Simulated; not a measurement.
Os I, configuration [Xe] 4f14 5d6 6s2. Calculated with a radial shooting solver on a logarithmic mesh with Libxc functionals: Dirac Kohn-Sham, PBE, spin-unpolarised, spherical densities, point nucleus; open shells are shared between the two j in proportion to 2j + 1.

Spin-orbit splittings of the eigenvalues, e(l+1/2) - e(l-1/2), with zeta = 2 splitting/(2l+1) and mean radii in bohr:

shell  occ.  splitting (eV)  zeta (eV)  <r> j=l-1/2  <r> j=l+1/2
2p        6            1531       1021      0.06130      0.06950
3p        6           334.0      222.6       0.1835       0.1986
3d       10           72.33      28.93       0.1734       0.1781
4p        6           78.44      52.29       0.4357       0.4693
4d       10           14.53      5.810       0.4825       0.4938
4f       14           2.805     0.8014       0.5525       0.5607
5p        6           12.23      8.156        1.100        1.201
5d        6           1.047     0.4189        1.770        1.854
6p        0          0.5496     0.3664        4.250        4.882

Timing: the calculation behind this needed 0.21 s (wall time) on one thread (processor not recorded).
